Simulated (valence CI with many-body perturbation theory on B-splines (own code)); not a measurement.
Mc109+: what each term of the Hamiltonian does

Computed by valence CI with perturbative core correlation (CI+MBPT): four valence electrons over a frozen Dirac-Fock core [He], radial functions for each j: 11 s, 11 p, 9 d, 7 f, 5 g, 2 h, 1 i, with the one-electron correlation potential Σ1, the two-electron term Σ2, the three-electron term Σ3, Breit, model QED; selected CI, second order for the rest (own B-spline code, finite nucleus).

No measured spectrum was set against this ion. As an estimate, large intervals hold to a few tenths of a per cent, small ones and those within an open d or f shell to about a per cent. Among the levels kept, up to 310 cm⁻¹ of a level comes from second order outside the variational space, and about a tenth of that is noise between levels of different J, which matters for small intervals. The start configuration was taken from a lighter ion of the sequence.

Each rung adds one term. CI alone is the Dirac-Coulomb CI over the frozen core; QED comes last and gives the full result, which names the levels. Energies are above (2s^2 2p1/2^2) J=0 on the same rung, in eV.

Levels are named by their leading jj configuration (3d3/2^4 stands for four electrons in 3d with j = 3/2), which in mixed levels can hold well under half, so a name can repeat and another be missing. Letters in brackets count levels of one name in rising energy.

| Level | CI alone | + Σ1 | + Σ2 | + Σ3 | + Breit | Full |
| --- | --- | --- | --- | --- | --- | --- |
| (2s^2 2p1/2 2p3/2) J=1 | 13261 | 13262 | 13262 | 13262 | 13085 | 13076 |
| (2s^2 2p1/2 2p3/2) J=2 | 13299 | 13300 | 13301 | 13300 | 13092 | 13082 |
| (2s 2p1/2^2 2p3/2) J=2 | 13766 | 13766 | 13766 | 13765 | 13681 | 13584 |
| (2s 2p1/2^2 2p3/2) J=1 | 13921 | 13921 | 13920 | 13920 | 13856 | 13759 |
| (2s^2 2p3/2^2) J=2 | 26674 | 26676 | 26677 | 26676 | 26337 | 26316 |
| (2s^2 2p3/2^2) J=0 | 26764 | 26766 | 26766 | 26766 | 26463 | 26443 |
| (2s 2p1/2 2p3/2^2) J=2 [a] | 27003 | 27005 | 27005 | 27004 | 26761 | 26655 |
| (2s 2p1/2 2p3/2^2) J=3 | 27096 | 27097 | 27097 | 27096 | 26793 | 26686 |
| (2s 2p1/2 2p3/2^2) J=0 | 27172 | 27173 | 27173 | 27172 | 26967 | 26860 |
| (2s 2p1/2 2p3/2^2) J=2 [b] | 27261 | 27263 | 27262 | 27261 | 26998 | 26891 |
| (2s 2p1/2 2p3/2^2) J=1 [a] | 27241 | 27242 | 27242 | 27241 | 27003 | 26896 |
| (2s 2p1/2 2p3/2^2) J=1 [b] | 27244 | 27246 | 27245 | 27244 | 27005 | 26898 |
| (2p1/2^2 2p3/2^2) J=2 | 27766 | 27766 | 27765 | 27764 | 27629 | 27436 |
| (2p1/2^2 2p3/2^2) J=0 | 27857 | 27857 | 27856 | 27855 | 27756 | 27564 |
| (2s^2 2p1/2 3s) J=0 | 33344 | 33346 | 33346 | 33346 | 33142 | 33143 |
| (2s^2 2p1/2 3s) J=1 | 33355 | 33356 | 33356 | 33356 | 33142 | 33144 |
| (2s^2 2p1/2 3p1/2) J=1 | 33481 | 33482 | 33482 | 33482 | 33294 | 33269 |
| (2s^2 2p1/2 3p1/2) J=0 | 33595 | 33596 | 33596 | 33595 | 33430 | 33403 |
| (2s 2p1/2^2 3s) J=1 | 33802 | 33802 | 33801 | 33801 | 33710 | 33624 |

Task: How does the ionisation energy move along the ladder, and which term matters most?

Result: CI alone 57006, + Σ1 57007, + Σ2 57008, + Σ3 57007, + Breit 56768, + QED 56737 eV. The largest step is Breit, -239 eV.

The calculation behind this took 5.7 min (wall time) on one thread of Intel Xeon Platinum 8375C (Ice Lake). The host was shared with other jobs, which can slow a run.
